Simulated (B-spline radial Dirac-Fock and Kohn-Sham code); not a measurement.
## Electron momentum distribution of Am²¹⁺: Compton profiles

System: Am²¹⁺, configuration [Xe] 4f14 5d6.

The run's input, task.json:

```json
{"items": [{
  "Z": 95,
  "q": 21,
  "cfg": [[1, 0, 2], [2, 0, 2], [2, 1, 6], [3, 0, 2], [3, 1, 6], [3, 2, 10], [4, 0, 2], [4, 1, 6], [4, 2, 10], [4, 3, 14], [5, 0, 2], [5, 1, 6], [5, 2, 6]],
  "A": 243,
  "rrms": 5.9048,
  "do": ["scatter"],
  "s": [0.0, 0.05, 0.06, 0.07, 0.08, 0.1, 0.12, 0.15, 0.18, 0.22, 0.26, 0.32, 0.39, 0.47, 0.57, 0.68, 0.83, 1.0, 1.22, 1.47, 1.78, 2.16, 2.62],
  "pz": [0, 0.1, 0.2, 0.3, 0.4, 0.5, 0.6, 0.8, 1.0, 1.2, 1.4, 1.6, 1.8, 2.0, 2.5, 3.0, 4.0, 5.0, 7.0, 10.0, 15.0, 20.0, 30.0, 40.0, 60.0, 100.0],
  "hv_scatter": [1000, 5000, 8047.8, 17479.3, 30000, 50000, 200000, 500000]
}]}
```

Launch: `python xray_run.py task.json out`

Calculated with a radial atomic solver, using the impulse approximation on Dirac-Fock densities. pz is in atomic units of momentum; subshell profiles are per electron, for a selection of subshells; open shells are spread over both j values by their weights.

| pz | J total | J 2s1/2 | J 3p3/2 | J 3d3/2 | J 5d5/2 |
| --- | --- | --- | --- | --- | --- |
| 0 | 4.541 | 0.0254 | 0.0364 | 0.0233 | 0.120 |
| 0.3 | 4.530 | 0.0254 | 0.0364 | 0.0233 | 0.120 |
| 0.4 | 4.522 | 0.0254 | 0.0364 | 0.0233 | 0.120 |
| 0.5 | 4.511 | 0.0254 | 0.0364 | 0.0233 | 0.120 |
| 0.6 | 4.497 | 0.0254 | 0.0364 | 0.0233 | 0.120 |
| 0.8 | 4.462 | 0.0254 | 0.0364 | 0.0233 | 0.120 |
| 1 | 4.416 | 0.0253 | 0.0364 | 0.0233 | 0.120 |
| 1.2 | 4.359 | 0.0253 | 0.0364 | 0.0233 | 0.120 |
| 1.4 | 4.289 | 0.0253 | 0.0364 | 0.0233 | 0.119 |
| 1.6 | 4.206 | 0.0252 | 0.0364 | 0.0233 | 0.118 |
| 1.8 | 4.111 | 0.0252 | 0.0364 | 0.0233 | 0.116 |
| 2 | 4.005 | 0.0251 | 0.0363 | 0.0233 | 0.113 |
| 2.5 | 3.701 | 0.0250 | 0.0363 | 0.0233 | 0.103 |
| 3 | 3.368 | 0.0248 | 0.0362 | 0.0233 | 0.0860 |
| 4 | 2.761 | 0.0243 | 0.0357 | 0.0233 | 0.0470 |
| 5 | 2.337 | 0.0237 | 0.0349 | 0.0233 | 0.0197 |
| 7 | 1.785 | 0.0222 | 0.0317 | 0.0231 | 0.00722 |
| 10 | 1.125 | 0.0194 | 0.0237 | 0.0220 | 0.00521 |
| 15 | 0.5622 | 0.0140 | 0.0100 | 0.0174 | 0.000801 |
| 20 | 0.3239 | 0.00910 | 0.00330 | 0.0114 | 0.000527 |
| 30 | 0.1317 | 0.00300 | 0.00158 | 0.00356 | 0.000269 |
| 40 | 0.06393 | 0.000991 | 0.00130 | 0.000981 | 7.64e-05 |
| 60 | 0.02119 | 0.000600 | 0.000397 | 9.09e-05 | 6.13e-06 |
| 100 | 0.005117 | 0.000357 | 3.14e-05 | 2.49e-06 | < 1e-6 |

J(0) = 4.541. The 5p3/2 subshell gives the largest part, 13 %.

Mean momentum ⟨p⟩ by subshell (a.u.): 1s1/2 119, 2s1/2 42.1, 2p1/2 54.5, 2p3/2 42.9, 3s1/2 20.8, 3p1/2 24.7, 3p3/2 21.2, 3d3/2 25.5, 3d5/2 24.5, 4s1/2 11.2, 4p1/2 12.6, 4p3/2 11.2, 4d3/2 12.6, 4d5/2 12.2, 4f5/2 13.4, 4f7/2 13.2, 5s1/2 5.93, 5p1/2 6.44, 5p3/2 5.88, 5d3/2 6.26, 5d5/2 6.11.
